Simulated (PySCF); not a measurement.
Compound: C5H10BNO.
Structure used (PBE0-D3(BJ)/def2-SVP), in Å, numbered top down from 1:
```xyz
18
C5H10BNO angstrom
C      3.4011   -0.5716   -0.3568
C      2.0911    0.0543   -0.3908
C      0.9928    0.5820   -0.4207
B     -0.4059    1.2392   -0.4607
N     -0.5996    2.4405   -1.1631
O     -1.4857    0.6867    0.1724
C     -1.4212   -0.5422    0.8551
C     -1.6879   -1.7085   -0.0718
H      3.3290   -1.6360   -0.0814
H      4.0538   -0.0777    0.3802
H      3.8980   -0.5084   -1.3381
H     -1.5031    2.8914   -1.2091
H      0.1466    2.9192   -1.6438
H     -0.4364   -0.6609    1.3416
H     -2.1812   -0.5071    1.6530
H     -2.6566   -1.5853   -0.5795
H     -0.9020   -1.7793   -0.8398
H     -1.7076   -2.6559    0.4887
```

Method: TDDFT PBE0/def2-SVPD, vertical, gas phase, core orbitals frozen in the response (PySCF 2.14.0, density-fitted response routines).

Kohn–Sham orbitals with the atoms that hold most of them (Löwdin shares over 4%, at most four atoms; ? is withheld):

```
orbital  ε (eV)                            atoms
 LUMO+2    0.90   C1 19%, H9 13%, B4 12%, C2 11%
 LUMO+1    0.44   B4 34%, C1 13%, C2 10%, H13 7%
   LUMO    0.07                                ?
   HOMO   -7.27                                ?
 HOMO-1   -7.50            C3 39%, C2 38%, C1 8%
 HOMO-2   -7.67    O6 24%, C3 22%, C2 20%, N5 8%
 HOMO-3   -8.61  O6 41%, C7 20%, H14 11%, H15 7%
```

(1) Give the leading atoms of the HOMO.

(2) Which atoms hold the LUMO, and with what shares?

(3) The HOMO–LUMO gap is 7.34 eV. Where does the response calculation put the lowest singlet, and from which orbitals?

(4) Give energy, strength and leading configuration of S1 and S6, and follow the Löwdin shares of the leading atoms from the occupied to the empty orbital.

Results:

(1) N5 (bonded to B and 2 H) 40%; C3 (bonded to B and C) 16%; C2 (bonded to 2 C) 15%; O6 (bonded to B and C) 7%. By element: nitrogen 40%, carbon 31% or more, oxygen 7%.

(2) C2 (bonded to 2 C) 23%; C3 (bonded to B and C) 22%; B4 (bonded to C, N and O) 20%; N5 (bonded to B and 2 H) 10%. By element: carbon 45% or more, boron 20%, nitrogen 10%.

(3) S1 is at 5.65 eV (f = 0.0001), 1.69 eV below the gap, made of HOMO-1→LUMO (91%). Its leading pair isn't HOMO and LUMO; the energies of that pair differ by 7.58 eV. 

(4) 
- S1 (5.65 eV, f 0.0001), HOMO-1→LUMO (91%): C3 39% → 22%, C2 38% → 23%
- S6 (6.86 eV, f 0.031), HOMO-1→LUMO+1 (89%): C3 39% → at most 7%, C2 38% → 10%, B4 at most 4% → 34%, C1 8% → 13%

Löwdin shares depend on the basis, the more so with diffuse functions.

One conformer stands for the species.

Cost: the TDDFT PBE0/def2-SVPD run behind this (18 atoms in its input) took 57 s of wall time on one thread of Intel Xeon Platinum 8488C, with a peak memory of 1.1 GiB. The host was shared with other jobs.
